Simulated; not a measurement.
C$_{2}$H$_{10}$Al$_{2}$O$_{4}$, charge +1, doublet, geometry from GFN2-xTB of the parent state (such geometries of metal compounds can be far from the true shape) (a state made from the parent by changing its charge; the spin is typed, not shown lowest); MP2/6-31G* run with an electronic-structure code.

The input:
Input:
```yaml
crystal:
  periodic: [false, false, false]
  atoms:
    - {symbol: Al, position_ang: [1.27861664, -0.10478913, -0.00879224]}
    - {symbol: Al, position_ang: [-1.27847983, 0.10484609, 0.02037651]}
    - {symbol: C, position_ang: [-0.03670196, 1.75562341, -0.31964601]}
    - {symbol: H, position_ang: [0.98916116, 1.90607584, 0.06485734]}
    - {symbol: H, position_ang: [-0.64017985, 2.51850419, 0.18371512]}
    - {symbol: H, position_ang: [-0.01312590, 2.02294181, -1.37683142]}
    - {symbol: O, position_ang: [1.80905857, -0.01905133, 1.54985466]}
    - {symbol: H, position_ang: [2.01234836, -0.03476708, 2.47020330]}
    - {symbol: O, position_ang: [2.29792983, 0.02830284, -1.29494058]}
    - {symbol: H, position_ang: [2.83484455, 0.05258999, -2.06927220]}
    - {symbol: C, position_ang: [0.02934674, -1.75868539, -0.30314788]}
    - {symbol: H, position_ang: [-0.98713227, -1.90523122, 0.10693582]}
    - {symbol: H, position_ang: [0.64463238, -2.51665061, 0.19329687]}
    - {symbol: H, position_ang: [-0.01915844, -2.03638178, -1.35680243]}
    - {symbol: O, position_ang: [-1.77195451, 0.03449775, 1.59188330]}
    - {symbol: H, position_ang: [-1.95345427, 0.05928468, 2.51657720]}
    - {symbol: O, position_ang: [-2.32786724, -0.04076578, -1.23997014]}
    - {symbol: H, position_ang: [-2.88291617, -0.07260220, -2.00112969]}
basis:
  gaussian:
    orbitals: 6-31G*
total_charge: 1
magnetization: {spin_polarized: true, initial_magnetization: 1}
correlation: {method: mp2}
```

Task: Write the output that the program gives for this input, abridged.

Result: 
```
Functional definition: HF
1434 factors; integrals over basis functions are off by at most 6.0e-4 eV
mean field evaluation 1: about -23514.5892 eV, gradient 6.1e1 eV
mean field evaluation 2: about -23514.6151 eV, gradient 6.1e1 eV
mean field evaluation 4: about -23528.4069 eV, gradient 3.7e0 eV
mean field evaluation 8: about -23528.5962 eV, gradient 2.8e-1 eV
mean field evaluation 16: about -23528.5954 eV, gradient 2.5e-1 eV
mean field evaluation 32: about -23528.5961 eV, gradient 3.0e-1 eV
mean field -23528.59817228 eV, -864.6600345745 hartree, gradient 3.1e-6 eV, S^2 0.844730; 2 other end points of the search recorded, 0 dependent functions left out
16 core orbitals not correlated
reference -23528.59817228 eV, -864.6600345745 hartree; 24, 23 occupied and 108, 109 virtual orbitals, 1434 factors
second order -29.70046360 eV of doubles, -0.00000000 eV of singles
Total energy: -23558.29863588 eV, -865.7515064803 hartree
```
